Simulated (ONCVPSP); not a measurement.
## Which change was made? (Ac, ONCV)

Ac, optimised norm-conserving Vanderbilt (ONCV), made with ONCVPSP 4.0.1 (PBE, scalar-relativistic). Core [Xe] 4f14 5d10, reference 6s2 6p6 6d1 7s1 (charge +1). Waves: 6s+7s: rc 2.65 bohr, ncon 4, nbas 7, qcut 3.4 1/bohr, 2 projectors; 6p: rc 3.35 bohr, ncon 4, nbas 7, qcut 4.7 1/bohr, 2 projectors, debl 0.5 Ha; 6d: rc 2.85 bohr, ncon 4, nbas 7, qcut 3.2 1/bohr, 2 projectors, debl 3.6 Ha; f scattering state at 0.04 Ha: rc 3.30 bohr, ncon 4, nbas 8, qcut 3.2 1/bohr, 2 projectors, debl 1 Ha. Local part: polynomial inside 1.65 bohr (lpopt 4, dvloc0 4 Ha). Core correction: none.

In the p channel the program set the typed energies aside and used -0.951, 0.050 Ha. In the f channel the program set the typed energies aside and used -0.206, 0.794 Ha.

Cutoffs, loose and tight: the cutoffs (Ha) at which the residual kinetic energy of the hardest occupied pseudo-wave falls to 1 and 0.1 mHa per electron. They do not see the model core or the augmentation charge, which bear on the density cutoff. Test errors are all-electron minus pseudo excitation energies from the reference, over the configurations 6s2 6p6 6d1 7s2; 6s2 6p6 6d1 7s0; 6s2 6p6 6d0 7s0; 6s2 6p6 6d2 7s0; variants that change the core or the reference have their own tests.

The base gives: outcome: generated, projector energies reset by the program; cutoff, loose: 5.6 Ha; cutoff, tight: 18 Ha; bound ghosts: none; GHOST(+) flags above zero: none; largest test error (meV): +13.

Problem. After one change the result is: outcome: generated, projector energies reset by the program; cutoff, loose: 7.5 Ha; cutoff, tight: 9.3 Ha; bound ghosts: p; GHOST(+) flags above zero: s; largest test error (meV): +13. Which change was it?
A. all radii scaled by about 1.34 (s 3.56, p 4.48, d 3.82, f 4.42 bohr); local potential polynomial inside 2.22 bohr (lpopt 4, dvloc0 4 Ha)
B. core correction Teter function, fcfact 5.75, rcfact 1.15
C. s: qcut 4.7; p: qcut 6.5; d: qcut 4.4; f: qcut 4.4

Solution. C. The others give: all radii scaled by about 1.34 (s 3.56, p 4.48, d 3.82, f 4.42 bohr); local potential polynomial inside 2.22 bohr (lpopt 4, dvloc0 4 Ha) → outcome: generated, projector energies reset by the program; cutoff, loose: 4.1 Ha; cutoff, tight: 5.0 Ha; bound ghosts: none; GHOST(+) flags above zero: none; largest test error (meV): -14 | core correction Teter function, fcfact 5.75, rcfact 1.15 → outcome: generated, projector energies reset by the program; cutoff, loose: 5.6 Ha; cutoff, tight: 18 Ha; bound ghosts: none; GHOST(+) flags above zero: none; largest test error (meV): -13.

Run times: 4 timed runs behind this needed 8.3 to 10 s of wall time each, on one thread (processor not recorded).
